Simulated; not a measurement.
`[CH3][Zn][SiH2]Cl` + `[NH2][Zn][OH]` → `C[O][Zn][NH2]` + `Cl[SiH2][ZnH]`  (substitution at a C–Zn bond)

Program: an electronic-structure code. Geometries: PBE0-D4/def2-TZVP. ΔE: electronic, gas phase. CBS: MP2 limit from def2 TZ/QZ plus the TZ coupled-cluster correction, frozen cores. Functionals use def2-TZVPP. B3LYP here is the variant with VWN-RPA as its local correlation; programs differ in this. HSE06 is defined as in plane-wave codes. Scalar relativity is left out up to krypton. One conformer a species, not always the lowest.

```tsv
level	ΔE (kJ/mol)	difference from CCSD(T)/CBS
LDA (SPW92)	95.5	-7.7
PBE-D4	94.8	-8.4
revPBE-D4	90.6	-12.6
BLYP-D4	88.5	-14.7
B97M-V	84.6	-18.6
PBE0-D4	93.5	-9.7
B3LYP-D4	88.4	-14.8
r2SCANh-D4	95.1	-8.1
r2SCAN0-D4	94.5	-8.7
HSE06-D4	93.6	-9.6
BHLYP-D4	85.2	-18.0
CAM-B3LYP-D4	88.0	-15.2
ωB97X-V	88.9	-14.3
ωB97M-V	94.0	-9.2
PBE-QIDH	98.1	-5.1
PBE	95.6	-7.6
revPBE	94.8	-8.4
BLYP	90.6	-12.6
B3LYP	89.7	-13.5
r2SCANh	95.2	-8.0
r2SCAN0	94.7	-8.5
HSE06	94.1	-9.1
BHLYP	85.8	-17.4
CAM-B3LYP	88.5	-14.7
LC-ωPBE	94.8	-8.4
RPA@PBE/def2-TZVPP	87.9	-15.3
HF/def2-SVP	54.9	-48.3
MP2/def2-SVP	81.2	-22.0
CCSD/def2-SVP	70.2	-33.0
CCSD(T)/def2-SVP	70.4	-32.8
HF/def2-TZVPP	71.7	-31.5
MP2/def2-TZVPP	108.5	5.3
SCS-MP2/def2-TZVPP	98.2	-5.0
CCSD/def2-TZVPP	93.9	-9.3
CCSD(T)/def2-TZVPP	96.4	-6.8
HF/def2-QZVPP	72.4	-30.8
MP2/def2-QZVPP	112.6	9.4
SCS-MP2/def2-QZVPP	102.2	-1.0
HF/CBS(def2)	72.5	-30.7
MP2/CBS(def2)	115.3	12.1
CCSD(T)/CBS	103.2	0
```

Largest T1 diagnostic among the species: 0.017.

Leaving LDA and LC-ωPBE aside and taking each functional with its dispersion term where it has one, the values spread over 13.5 kJ/mol, from B97M-V to PBE-QIDH. In def2-TZVPP, CCSD(T) changes the Hartree–Fock value by +24.7 kJ/mol (the triples alone add +2.5 kJ/mol) and MP2 changes it by +36.8 kJ/mol.

CCSD(T)/CBS has its own doubt, a few kJ/mol, so smaller differences from it don't rank the levels.

Wall-clock times of runs on species here (6 to 9 atoms): revPBE-D4/def2-TZVPP single point (4 runs), 0.65 to 2.3 s each; LC-wPBE/def2-TZVPP single point (4 runs), 0.8 to 2.8 s each; CAM-B3LYP-D4/def2-TZVPP single point (4 runs), 1.1 to 4.6 s each; r2SCAN0-D4/def2-TZVPP single point (4 runs), 1.4 to 6.5 s each; wB97X-V/def2-TZVPP single point (4 runs), 2.1 to 8 s each; PBE0-D4/def2-TZVP vibrational analysis (4 runs), 45 s to 2.1 min each. They ran on 2 to 4 threads of various AMD EPYC processors (where recorded). Some hosts were shared, so the times are rough. The program was a development build.
